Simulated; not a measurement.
Excited configurations of Lr53+: one electron is placed in a higher orbital outside [Kr] 4d10 4f3. The ground configuration is [Kr] 4d10 4f4. All-electron calculation, scalar-relativistic Kohn-Sham, PBE, spin-unpolarised, spherical densities, finite nucleus; Fermi nuclear charge, rms radius 5.95 fm (estimated from 0.836 A^(1/3) + 0.57 fm). Program: a radial shooting solver on a logarithmic mesh with Libxc functionals. Excitation = E - E(ground); binding = E(ion) - E, where the ion is the core of charge +54; n* = 54/sqrt(2 binding) in atomic units. These energies are relativistic, and a one-electron ion of charge +54 with no core already has n* below n in this formula (scalar-relativistic equation, point nucleus: 5s 4.931, 5p 4.960, 5d 4.980, 5f 4.989, 6s 5.929, 6p 5.958, 6d 5.979, 6f 5.987, 7s 6.927, 7p 6.956, 7d 6.977, 7f 6.986). The quantum defect is therefore taken as that value minus n*, so that it holds no relativistic shift of the bare ion.

| outer orbital | excitation (eV) | binding (eV) | quantum defect | eigenvalue (eV) | <r> (bohr) |
|---|---|---|---|---|---|
| 5s | 545.53 | 2478.5 | 0.930 | -2454.8 | 0.4504 |
| 5p | 798.50 | 2225.6 | 0.738 | -2203.6 | 0.4840 |
| 5d | 1013.1 | 2011.0 | 0.539 | -1989.2 | 0.5002 |
| 5f | 1201.2 | 1822.9 | 0.324 | -1800.2 | 0.4955 |
| 6s | 1444.4 | 1579.7 | 0.917 | -1566.3 | 0.7022 |
| 6p | 1575.8 | 1448.3 | 0.724 | -1436.3 | 0.7487 |
| 6d | 1690.4 | 1333.7 | 0.524 | -1322.0 | 0.7777 |
| 6f | 1790.3 | 1233.8 | 0.317 | -1221.7 | 0.7851 |
| 7s | 1926.1 | 1097.9 | 0.916 | -1088.8 | 1.008 |
| 7p | 2003.7 | 1020.4 | 0.721 | -1011.8 | 1.066 |
| 7d | 2072.4 | 951.67 | 0.520 | -943.28 | 1.108 |
| 7f | 2131.9 | 892.17 | 0.318 | -883.68 | 1.126 |

The Delta-SCF ionisation energy is 3024.1 eV (NIST Atomic Spectra Database: 2960 eV, theoretical). Self-interaction in the functional shifts the binding energies and quantum defects, so they are the method's values and not measured ones. Spin polarisation and multiplet splitting are left out, so open shells lie too high by an amount that depends on their filling. Spin-orbit splitting is averaged out at the scalar-relativistic level.

Beside tabulated values, note that spin-unpolarised runs miss the spin-polarisation part of the exchange energy of open shells, and scalar-relativistic runs lack spin-orbit coupling.

Timing: 14 timed runs behind this took 0.1 to 0.12 s of wall time each (median 0.12 s), on one thread (processor not recorded).
